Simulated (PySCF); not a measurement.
## What the low excited states add to the polarisability

CH9FGe2Si.
Numbering: `[CH3:1][SiH2:2][GeH2:3][GeH2:4][F:5]` (hydrogens: H6, H7, H8 on C1; H9, H10 on Si2; H11, H12 on Ge3; H13, H14 on Ge4)

Cartesian coordinates in Å at the PBE0-D3(BJ)/def2-SVP level; atoms count from 1:
```
atom  x, y, z in Å
C1    -2.0046    0.6674    0.1611
Si2   -1.0669   -0.7296    0.9940
Ge3    0.8587   -1.2765   -0.3025
Ge4    2.1295    0.7778   -0.5422
F5     0.9918    2.0611   -0.1257
H6    -2.3501    0.3641   -0.8389
H7    -2.8818    0.9639    0.7559
H8    -1.3333    1.5324    0.0512
H9    -1.9094   -1.9573    1.1523
H10   -0.5788   -0.3257    2.3491
H11    0.4897   -1.7945   -1.7078
H12    1.7587   -2.3324    0.3701
H13    2.6108    1.1210   -1.9652
H14    3.2850    0.9278    0.4667
```

Method: PySCF, TDDFT PBE0/def2-SVPD, vertical, gas phase, core orbitals frozen in the response. The PBE0/def2-SVPD calculation is non-relativistic and has no spin–orbit coupling, an omission that weighs most on germanium.

Computed singlets:

```csv
state,E (eV),f
S1,5.92,0.090
S2,6.61,0.0014
S3,6.66,0.019
S4,6.81,0.225
S5,6.95,0.086
S6,7.20,0.0019
```

Problem. Build the mean polarisability up from these states and compare it with the full response value.

Solution. Each state adds f / ΔE² (ΔE in hartree, 27.2114 eV).

```
state  f/ΔE² (au)  running sum (au)  running share of α (%)
   S1        1.90              1.90                     1.7
   S2        0.02              1.93                     1.8
   S3        0.32              2.25                     2.1
   S4        3.60              5.85                     5.4
   S5        1.31              7.16                     6.6
   S6        0.03              7.19                     6.6
```

The full response gives 108.80 au (16.12 Å³), so 101.6 au comes from the higher roots of the same equations.

Problem. By how much does the contribution of these states grow at 1064 nm?

Solution. With ω = 0.0428 hartree each state's term in the mean polarisability goes from f / ΔE² to f / (ΔE² − ω²); the sum over all 6 states goes from 7.19 to 7.43 au, a rise of 0.24 au. The full frequency-dependent response rises by 1.37 au, from 108.80 to 110.17 au.

The largest single term belongs to S4, which also has the largest f.

One conformer stands for the species.

The TDDFT PBE0/def2-SVPD run behind this (14 atoms in its input) took 49 s of wall time on one thread (processor not recorded).
